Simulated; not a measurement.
Someone proposes this structure and relaxes it. [ZrF3]+ (intended: SMILES [F][Zr+]([F])[F]), all coordinates scaled by 0.88.

```xyz
4

Zr     0.0444     0.4301     0.1410
F      1.4754    -0.2582    -0.1505
F     -0.7148    -0.4824     1.2381
F     -0.8049     0.3106    -1.2287
```
Charge +1, spin multiplicity 1.

Question: What does the optimisation end at, by PBE/def2-TZVP with def2 ECPs, restricted?

Answer: After 5 energy evaluations the energy has fallen by 100.2 kcal/mol and the intended bonds are there. The end point (C3v): minimum.

Final geometry:
Bond lengths (Å): Zr1–F2 1.852, Zr1–F3 1.852, Zr1–F4 1.852; angles (°): F2–Zr1–F3 108.5, F2–Zr1–F4 108.5, F3–Zr1–F4 108.5.

Bonds are judged by distance (1.2 times the sum of covalent radii, 1.32 for bridging hydrogen, 1.5 where pieces are held stiffly; atoms across a flat four-ring of two O, N, S or halogen bridges, and doubly bridged s-block atoms, are not joined).
